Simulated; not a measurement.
Consider the formal exchange of groups at the Si–Si bond: `O[SiH2][SiH](O)Cl` + `C=C[SiH2]O` → `C=C[Si@H](O)[Si@@H](O)Cl` + `O[SiH3]`.

Computed with an electronic-structure code on PBE0-D4/def2-TZVP structures; ΔE is electronic, products minus reactants. CCSD(T)/CBS adds triple-zeta CCSD(T) − MP2 to the extrapolated MP2 energy (def2 sets, frozen cores). DFT in def2-TZVPP. B3LYP here is the variant with VWN-RPA as its local correlation; programs differ in this. Each species was taken in one conformer, which may not be the lowest.

```json
{"level": "PBE-D4", "ΔE (kcal/mol)": "-0.2"}
{"level": "r2SCAN-D4", "ΔE (kcal/mol)": "0.1"}
{"level": "PBE0-D4", "ΔE (kcal/mol)": "-0.2"}
{"level": "B3LYP-D4", "ΔE (kcal/mol)": "-0.5"}
{"level": "PBE0", "ΔE (kcal/mol)": "0.5"}
{"level": "SCS-MP2/def2-TZVPP", "ΔE (kcal/mol)": "-0.7"}
{"level": "CCSD/def2-TZVPP", "ΔE (kcal/mol)": "-0.4"}
{"level": "CCSD(T)/def2-TZVPP", "ΔE (kcal/mol)": "-0.6"}
```

(1) What does CCSD(T)/CBS give? (Best estimate.)

Largest T1 diagnostic among the species: 0.012.

## Answers

(1) The calculation gave: -0.4 kcal/mol. The listed levels differ from it by 0.2, 0.5, 0.2, -0.1, 0.9, -0.3, 0.0, -0.2 kcal/mol.

In def2-TZVPP, CCSD(T) changes the Hartree–Fock value by −1.0 kcal/mol (the triples alone add −0.2 kcal/mol) and MP2 changes it by −1.3 kcal/mol. The D4 term adds −1.1 kcal/mol with B3LYP and −0.7 kcal/mol with PBE0; it sums over pairs of atoms, weighted by their polarisabilities, and B3LYP, whose exchange is more repulsive, gets the larger term.

CCSD(T)/CBS has its own doubt, a few kJ/mol and more with outer-core shells, so smaller differences from it don't rank the levels.

Wall times of runs on species here (6 to 14 atoms): PBE-D4/def2-TZVPP single point (4 runs), 1.1 to 5.5 s each on 2 to 4 threads, plus one NVIDIA H100 GPU for one of the runs; PBE0-D4/def2-TZVP vibrational analysis (2 runs), 22 s to 4 min each on 2 threads. They ran on AMD EPYC 7R13 or Arm Neoverse V2 (where recorded). Some hosts and some GPUs were shared with other jobs. The program was a development build.
